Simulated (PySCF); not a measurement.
# [Dy(C6H6)Cl2]+ at several levels of theory

Computed with PySCF 2.14.0 (density fitting, no spin-orbit coupling) at the geometry relaxed with r2SCAN:

```xyz
15
[Dy(C6H6)Cl2]+ (singlet in the valence; each metal's 4f electrons, 9 of them, lie in its core potential, out of spins and levels)
Dy    0.0000    0.0000   -0.4813
C     1.2223    0.7035    2.0151
C     0.0000    1.4051    2.0069
C    -1.2223    0.7035    2.0151
C    -1.2223   -0.7035    2.0151
C     0.0000   -1.4051    2.0069
C     1.2223   -0.7035    2.0151
H     2.1705    1.2500    2.0187
H     0.0000    2.5005    2.0157
H    -2.1705    1.2500    2.0187
H    -2.1705   -1.2500    2.0187
H     0.0000   -2.5005    2.0157
H     2.1705   -1.2500    2.0187
Cl    2.1201    0.0000   -1.6734
Cl   -2.1201    0.0000   -1.6734
```

| level | basis | state | HOMO (eV) | gap (eV) | charge on Dy1 (e) | population of f-type functions on Dy1 (polarisation alone where 4f lies in the core) | dipole about the centre of mass (D) | largest force component (eV/Å) |
| --- | --- | --- | --- | --- | --- | --- | --- | --- |
| r2SCAN | Dy lcecp-1-SVP with ECP55, C def2-SVP, H def2-SVP, Cl def2-SVP | singlet | -11.61 | 3.72 | 1.01 | 0.04 | 8.33 | 0.06 |
| TPSS | the same | singlet | -11.36 | 3.53 | 0.95 | 0.04 | 8.36 | 0.22 |
| TPSSh | the same | singlet | -11.87 | 4.32 | 1.00 | 0.04 | 8.51 | 0.14 |
| BLYP | the same | singlet | -11.01 | 3.16 | 0.76 | 0.04 | 8.06 | 0.30 |
| r2SCAN | Dy lcecp-1-TZVP with ECP55, C def2-TZVP, H def2-TZVP, Cl def2-TZVP | singlet | -11.49 | 3.75 | 1.30 | 0.05 | 8.46 | 0.35 |

In the lcecp rows the 4f levels are missing from HOMO and gap, and the state counts the valence alone.

Charges are Mulliken's, which hang on the basis. The relaxation used the grid (50, 194), these runs (75, 302) or, all-electron (x2c bases, spin-free X2C Hamiltonian), (99, 590).

Q: What does HF with Dy lcecp-1-SVP with ECP55, C def2-SVP, H def2-SVP, Cl def2-SVP give here?

A: state singlet, HOMO (eV) -15.33, gap (eV) 11.14, charge on Dy1 (e) 1.34, population of f-type functions on Dy1 (polarisation alone where 4f lies in the core) 0.05, dipole about the centre of mass (D) 9.42, largest force component (eV/Å) 0.56. Time: 6.6 s on 4 threads of Arm Neoverse V2, on a shared host, from an already converged density.

In the first row's basis the gap widens with exact exchange: 3.2 to 3.7 eV for BLYP, TPSS, r2SCAN (none); 4.3 eV for TPSSh (a fixed share); 11.1 eV for Hartree–Fock (rising or full at long range).

No frequency check is given that shows the relaxed geometry to be a minimum. An lcecp potential fixes the number of 4f electrons, so in runs with it no electron can move into or out of that shell.
